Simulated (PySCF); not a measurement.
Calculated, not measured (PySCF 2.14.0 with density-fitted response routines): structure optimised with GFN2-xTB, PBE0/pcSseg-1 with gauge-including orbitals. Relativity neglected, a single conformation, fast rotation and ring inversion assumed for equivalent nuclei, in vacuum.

Chemical shifts δ = σref − σ; TMS for ¹H (σref 31.72) and ¹³C (σref 186.93), all at this level. Shifts are as computed. Against solution values, carbons near 30 ppm lie about +3 ppm off and those near 130 ppm about +5 ppm. Of 1211 compounds with measured shifts, 218 miss one by over three times the rms of a fit or turn the order of signals round; such compounds aren't used in these exercises. OH and NH positions are gas-phase values without hydrogen bonding to other molecules.

Q: Order these molecules by the shift of their most deshielded carbon, lowest δ first.
A. C=C/C=C\C(=C)CC
B. C=C[Si@H](Cl)[SiH2]O
C. CC1=C(C)CC=CC1

A: C (132.2 ppm, alkene CH), B (143.8 ppm, terminal =CH2 carbon), A (158.5 ppm, fully substituted alkene carbon).

Q: Order these molecules by the shift of their most shielded carbon, lowest δ first.
A. C=C[Si@H](Cl)[SiH2]O
B. C=C/C=C\C(=C)CC
C. C=C(C)/C=C(\[SiH3])C(C)C

A: B (17.9 ppm, methyl carbon), C (23.5 ppm, allylic methyl carbon), A (138.8 ppm, alkene CH).

Q: How many ¹³C and ¹H signals does each give (equivalence by symmetry and fast rotation, but not about amide C–N or C=N bonds)? `C=C/C=C\C(=C)CC`, `CC1=C(C)CC=CC1`, `C=C(C)/C=C(\[SiH3])C(C)C`, `C=C[Si@H](Cl)[SiH2]O`

A: C=C/C=C\C(=C)CC: 8 C, 9 H; CC1=C(C)CC=CC1: 4 C, 3 H; C=C(C)/C=C(\[SiH3])C(C)C: 7 C, 7 H; C=C[Si@H](Cl)[SiH2]O: 2 C, 7 H.

Time and hardware: 4 timed runs behind this (PBE0/pcSseg-1 NMR shielding; inputs of 13 to 25 atoms) took 21 s to 1.8 min of wall time each, on one thread of Arm Neoverse N1 or Arm Neoverse V1 (where recorded). Some hosts were shared with other jobs, which can slow a run.
